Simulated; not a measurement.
`O[SiH](F)[AlH2]` + `O[SiH2][SiH2]CCl` → `O[Si](F)([AlH2])CCl` + `O[SiH2][SiH3]`  (redistribution)

Calculated with an electronic-structure code (gas phase, PBE0-D4/def2-TZVP geometries, no zero-point term in ΔE). CCSD(T)/CBS adds triple-zeta CCSD(T) − MP2 to the extrapolated MP2 energy (def2 sets, frozen cores). Functionals use def2-TZVPP. HSE06 is defined as in plane-wave codes. One conformer a species, not always the lowest. Close contacts that the SMILES don't draw, and that count in the energies: Cl···Al 2.57 Å in `O[Si](F)([AlH2])CCl`.

`O[SiH](F)[AlH2]`:

Z-matrix (Å, degrees):
```
Si
F 1 1.610
Al 1 2.471 2 110.8
O 1 1.646 2 109.7 3 -115.5
H 1 1.493 2 103.8 3 127.9
H 3 1.589 1 120.0 2 139.3
H 3 1.587 1 120.4 2 -41.5
H 4 0.959 1 118.7 2 -71.2
```

`O[SiH2][SiH2]CCl`:

Z-matrix (Å, degrees):
```
Si
Si 1 2.353
O 1 1.655 2 111.9
H 1 1.485 2 109.1 3 116.4
H 1 1.489 2 110.0 3 -123.9
C 2 1.891 1 109.5 3 -161.6
H 2 1.492 1 111.0 3 -42.4
H 2 1.489 1 111.7 3 78.2
H 3 0.958 1 117.6 2 -69.7
Cl 6 1.789 2 109.0 1 -53.2
H 6 1.090 2 112.7 1 -172.4
H 6 1.090 2 111.7 1 65.1
```

`O[Si](F)([AlH2])CCl`:

Z-matrix (Å, degrees):
```
Si
F 1 1.612
Al 1 2.457 2 118.4
O 1 1.639 2 106.8 3 141.7
C 1 1.927 2 103.7 3 -101.4
Cl 3 2.572 1 70.7 2 -98.8
H 3 1.587 1 120.4 2 -3.9
H 3 1.588 1 118.0 2 167.0
H 4 0.960 1 118.9 2 29.6
H 5 1.089 1 114.7 2 -137.6
H 5 1.090 1 116.6 2 -6.6
```

`O[SiH2][SiH3]`:

Z-matrix (Å, degrees):
```
Si
Si 1 2.347
O 1 1.654 2 112.4
H 1 1.484 2 110.6 3 117.6
H 1 1.493 2 108.5 3 -123.5
H 2 1.489 1 110.0 3 177.8
H 2 1.491 1 110.1 3 58.6
H 2 1.488 1 111.4 3 -61.5
H 3 0.958 1 117.6 2 -58.8
```

```json
{"level": "PBE-D4", "ΔE (kcal/mol)": "-9.8", "difference from CCSD(T)/CBS": "-1.6"}
{"level": "HSE06-D4", "ΔE (kcal/mol)": "-9.4", "difference from CCSD(T)/CBS": "-1.2"}
{"level": "ωB97X-V", "ΔE (kcal/mol)": "-8.4", "difference from CCSD(T)/CBS": "-0.2"}
{"level": "B2PLYP", "ΔE (kcal/mol)": "-7.5", "difference from CCSD(T)/CBS": "0.7"}
{"level": "revPBE", "ΔE (kcal/mol)": "-8.1", "difference from CCSD(T)/CBS": "0.1"}
{"level": "r2SCAN0", "ΔE (kcal/mol)": "-9.6", "difference from CCSD(T)/CBS": "-1.4"}
{"level": "HSE06", "ΔE (kcal/mol)": "-9.1", "difference from CCSD(T)/CBS": "-0.9"}
{"level": "HF/def2-TZVPP", "ΔE (kcal/mol)": "-4.5", "difference from CCSD(T)/CBS": "3.7"}
{"level": "MP2/def2-TZVPP", "ΔE (kcal/mol)": "-8.0", "difference from CCSD(T)/CBS": "0.2"}
{"level": "MP2/CBS(def2)", "ΔE (kcal/mol)": "-8.0", "difference from CCSD(T)/CBS": "0.2"}
{"level": "CCSD(T)/CBS", "ΔE (kcal/mol)": "-8.2", "difference from CCSD(T)/CBS": "0"}
```

Largest T1 diagnostic among the species: 0.012.

Leaving LDA and LC-ωPBE aside and taking each functional with its dispersion term where it has one, the values, not all of them listed here, spread over 2.6 kcal/mol, from r2SCAN-D4 to BHLYP-D4. LDA lies −3.0 kcal/mol from PBE without D4. In def2-TZVPP, CCSD(T) changes the Hartree–Fock value by −3.7 kcal/mol (the triples alone add −0.8 kcal/mol) and MP2 changes it by −3.5 kcal/mol.

CCSD(T)/CBS has its own doubt, a few kJ/mol and more with outer-core shells, so smaller differences from it don't rank the levels.

Wall times of runs on species here (8 to 12 atoms): LC-wPBE/def2-TZVPP single point (3 runs), 2.4 to 3.2 s each on 2 to 4 threads; BHLYP-D4/def2-TZVPP single point (4 runs), 2.4 to 3.9 s each on 2 to 4 threads; PBE0-D4/def2-TZVPP single point (4 runs), 2.5 to 6 s each on 2 to 4 threads; wB97X-V/def2-TZVPP single point (4 runs), 6.5 to 14 s each on 2 to 4 threads; PBE0-D4/def2-TZVP relaxation (4 runs), 21 to 56 s each on 2 to 4 threads; CCSD(T)/def2-TZVPP single point (4 runs), 2.4 s to 7 min each on 2 to 4 threads, plus one NVIDIA H100 GPU for one of the runs. They ran on various AMD EPYC and Arm Neoverse processors (where recorded). Some hosts and some GPUs were shared, so the times are rough. The program was a development build.
